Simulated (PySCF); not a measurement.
## Electronic absorption of C7H6S

Species: C₇H₆S.
Atom-mapped SMILES: `[CH3:1][C:2]#[C:3][c:4]1[cH:5][cH:6][cH:7][s:8]1` (hydrogens: H9, H10, H11 on C1; H12 on C5; H13 on C6; H14 on C7)

Structure used (PBE0-D3(BJ)/def2-SVP), in Å, numbered top down from 1:
```xyz
14
C7H6S angstrom
C     -3.4841   -0.1029    0.0990
C     -2.0342   -0.0442    0.0793
C     -0.8192    0.0032    0.0607
C      0.5925    0.0645    0.0489
C      1.4779   -0.5076   -0.8446
C      2.8336   -0.2290   -0.5371
C      2.9692    0.5499    0.5842
S      1.4519    0.9496    1.2732
H     -3.8412   -1.1434    0.1582
H     -3.9154    0.3500   -0.8080
H     -3.8864    0.4396    0.9688
H      1.1432   -1.1075   -1.6909
H      3.6802   -0.5901   -1.1221
H      3.8893    0.9113    1.0418
```

Level of theory: PySCF 2.14.0, density-fitted response routines, TDDFT wB97X-D/def2-SVPD, vertical, gas phase, core orbitals frozen in the response.

Problem. What does the calculation give for the low-lying excited states?

Solution. 

```json
{"state": "S1", "E (eV)": "4.79", "E (hartree)": "0.1761", "f": "0.309", "main configurations (H = HOMO, L = LUMO)": "H→L (92%)"}
{"state": "S2", "E (eV)": "5.41", "E (hartree)": "0.1987", "f": "0.0000", "main configurations (H = HOMO, L = LUMO)": "H-2→L (74%)"}
{"state": "S3", "E (eV)": "5.56", "E (hartree)": "0.2041", "f": "0.0001", "main configurations (H = HOMO, L = LUMO)": "H→L+1 (40%), H→L+3 (23%), H-2→L (17%)"}
{"state": "S4", "E (eV)": "5.60", "E (hartree)": "0.2057", "f": "0.079", "main configurations (H = HOMO, L = LUMO)": "H-1→L (83%), H→L+4 (11%)"}
{"state": "S5", "E (eV)": "6.05", "E (hartree)": "0.2223", "f": "0.0001", "main configurations (H = HOMO, L = LUMO)": "H→L+1 (33%), H→L+3 (22%), H→L+5 (14%)"}
{"state": "S6", "E (eV)": "6.43", "E (hartree)": "0.2362", "f": "0.0032", "main configurations (H = HOMO, L = LUMO)": "H→L+2 (59%), H→L+3 (15%), H-1→L+1 (12%)"}
{"state": "S7", "E (eV)": "6.47", "E (hartree)": "0.2377", "f": "0.0015", "main configurations (H = HOMO, L = LUMO)": "H-1→L+1 (60%), H-1→L+5 (10%)"}
{"state": "S8", "E (eV)": "6.62", "E (hartree)": "0.2433", "f": "0.049", "main configurations (H = HOMO, L = LUMO)": "H-3→L (35%), H→L+4 (24%), H-2→L+3 (14%)"}
{"state": "S9", "E (eV)": "7.06", "E (hartree)": "0.2594", "f": "0.0016", "main configurations (H = HOMO, L = LUMO)": "H→L+5 (43%), H→L+3 (14%), H→L+8 (9%)"}
{"state": "S10", "E (eV)": "7.08", "E (hartree)": "0.2600", "f": "0.164", "main configurations (H = HOMO, L = LUMO)": "H→L+4 (53%), H-3→L (29%)"}
```

Triplets, Tamm–Dancoff:

```json
{"state": "T1", "E (eV)": "3.18", "λ (nm)": "390.5", "main configurations (H = HOMO, L = LUMO)": "H→L (93%)"}
{"state": "T2", "E (eV)": "4.41", "λ (nm)": "281.4", "main configurations (H = HOMO, L = LUMO)": "H-1→L (92%)"}
{"state": "T3", "E (eV)": "5.07", "λ (nm)": "244.4", "main configurations (H = HOMO, L = LUMO)": "H→L+4 (44%), H-3→L (33%)"}
{"state": "T4", "E (eV)": "5.10", "λ (nm)": "243.1", "main configurations (H = HOMO, L = LUMO)": "H-2→L (51%), H→L+3 (14%), H→L+1 (12%)"}
```

The lowest singlet lies at 4.79 eV (259 nm, ultraviolet) and is strong; its leading configuration is HOMO→LUMO (92%). The lowest level is also the most intense of those listed (f = 0.309). Löwdin shares by element: HOMO carbon 68% or more (atoms not listed hold the other 32%); LUMO carbon 47% or more, sulfur 18% (atoms not listed hold the other 35%). Weighted by f, the mean energy of these states is 5.68 eV. Orbital energies (eV): HOMO-3 -10.59, HOMO-2 -9.50, HOMO-1 -9.15, HOMO -8.00, LUMO 0.63, LUMO+1 2.04, LUMO+2 2.18. The listed states span 2.28 eV, and the widest gap between neighbours is 0.62 eV (S1 to S2). All these states lie below the vertical ionisation energy of 8.08 eV (ΔSCF). Singlets were solved by full linear response, triplets in the Tamm–Dancoff approximation.

Run time: the TDDFT wB97X-D/def2-SVPD run behind this (14 atoms in its input) took 2.8 min of wall time on one thread (processor not recorded).
